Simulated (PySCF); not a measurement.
C2H, charge -1. Atoms are numbered in the order given.

```xyz
3

C      0.0000     0.0000     0.7560
C      0.0000     0.0000    -0.4938
H      0.0000     0.0000    -1.5731
```
Charge -1, spin multiplicity 1.

The structure is a stationary point at PBE-D3(BJ)/def2-TZVPD.

Method: PySCF with PBE/def2-TZVPD.

Mulliken values depend strongly on the basis, most of all with diffuse functions as here. ESP charges are fitted to the potential on shells at 1.4 to 2.0 van der Waals radii. Atomic charges (e):

```csv
atom,IAO,meta-Löwdin,Mulliken,ESP fit
C1,-0.60,___,-1.01,-0.89
C2,-0.51,___,-0.15,-0.17
H3,0.11,___,0.16,0.07
```

Problem. Some entries are withheld; supply them. (Estimate from the structure and the level; the computed values follow.)

Solution. 
- C1, meta-Löwdin: -0.58
- C2, meta-Löwdin: -0.49
- H3, meta-Löwdin: 0.08
